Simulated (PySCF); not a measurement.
Relativistic effects on the NMR shieldings of SMILES N[c-]12->[Rh+]345(<-[C-]#[O+])(<-[C-]#[O+])<-[cH]([cH]->3[cH]->41)[cH]->52, C7H6NO2Rh

Geometry:
```json
{"atom": "Rh1", "x (Å)": "0.253", "y (Å)": "-0.348", "z (Å)": "-1.026"}
{"atom": "C2", "x (Å)": "-0.508", "y (Å)": "0.707", "z (Å)": "0.961"}
{"atom": "N3", "x (Å)": "-1.358", "y (Å)": "1.773", "z (Å)": "1.050"}
{"atom": "C4", "x (Å)": "-0.928", "y (Å)": "-0.680", "z (Å)": "0.885"}
{"atom": "C5", "x (Å)": "0.224", "y (Å)": "-1.499", "z (Å)": "0.907"}
{"atom": "C6", "x (Å)": "1.359", "y (Å)": "-0.625", "z (Å)": "0.854"}
{"atom": "C7", "x (Å)": "0.909", "y (Å)": "0.734", "z (Å)": "0.944"}
{"atom": "H8", "x (Å)": "-0.963", "y (Å)": "2.681", "z (Å)": "1.243"}
{"atom": "H9", "x (Å)": "-2.285", "y (Å)": "1.613", "z (Å)": "1.414"}
{"atom": "H10", "x (Å)": "-1.963", "y (Å)": "-1.020", "z (Å)": "0.903"}
{"atom": "H11", "x (Å)": "0.243", "y (Å)": "-2.586", "z (Å)": "0.923"}
{"atom": "H12", "x (Å)": "2.401", "y (Å)": "-0.940", "z (Å)": "0.868"}
{"atom": "H13", "x (Å)": "1.537", "y (Å)": "1.621", "z (Å)": "0.995"}
{"atom": "C14", "x (Å)": "1.461", "y (Å)": "-0.915", "z (Å)": "-2.303"}
{"atom": "O15", "x (Å)": "2.219", "y (Å)": "-1.272", "z (Å)": "-3.087"}
{"atom": "C16", "x (Å)": "-0.939", "y (Å)": "0.208", "z (Å)": "-2.335"}
{"atom": "O17", "x (Å)": "-1.691", "y (Å)": "0.546", "z (Å)": "-3.133"}
```

Calculated values (PySCF 2.14 with density-fitted X2C routines): GIAO shieldings, PBE0/pcSseg-1 (x2c-TZVPall-2c with s functions decontracted on Rh), gas phase, Gaussian nuclear model, PBE0-D3(BJ)/def2-SVP geometry.

Equivalent atoms are averaged.

Isotropic shieldings, scalar-relativistic X2C:
```json
{"atoms": "Rh1", "σ (ppm)": "566"}
{"atoms": "O15/O17", "σ (ppm)": "-74.5"}
{"atoms": "N3", "σ (ppm)": "207.8"}
{"atoms": "C2", "σ (ppm)": "50.7"}
{"atoms": "C4/C7", "σ (ppm)": "108.5"}
{"atoms": "C5/C6", "σ (ppm)": "101.5"}
{"atoms": "C14/C16", "σ (ppm)": "-35.5"}
{"atoms": "H8/H9", "σ (ppm)": "28.53"}
{"atoms": "H10/H13", "σ (ppm)": "26.19"}
{"atoms": "H11/H12", "σ (ppm)": "26.39"}
```

Q: What does spin–orbit coupling add to each value?

A: 
```tsv
atoms	place against the nearest atom past Zn	spin change	σ, full (ppm)
Rh1	itself	+600	1166
O15/O17	2 bonds away	+2.8	-71.7
N3	2 bonds away	-0.7	207.1
C2	bonded	+0.5	51.2
C4/C7	bonded	+1.0	109.5
C5/C6	bonded	+0.7	102.2
C14/C16	bonded	+15.7	-19.8
H8/H9	3 bonds away	+0.04	28.57
H10/H13	2 bonds away	-0.11	26.07
H11/H12	2 bonds away	-0.12	26.27
```

Spin change: spin–orbit X2C less spin-free X2C; at a heavy nucleus it also holds the spin-dependent field terms, which shield all compounds of the element alike (a few ppm at F already). Among H and C the largest spin change is at C14/C16 (bonded): shielded by 15.7 ppm, so its chemical shift falls against a spin-free estimate.

Q: How much does spin–orbit coupling lower the total energy, and what happens to the HOMO–LUMO gap?

A: With screened-nuclear spin–orbit coupling the energy falls by 11.3 eV, nearly all of it in the cores of the heavy atoms; the gap goes from 4.65 to 4.64 eV.

Of two timed runs behind this (inputs of 17 atoms), the shorter took 3 min of wall time and the longer 11 min, on one thread of Arm Neoverse V1. The hosts were shared, so the times are rough.
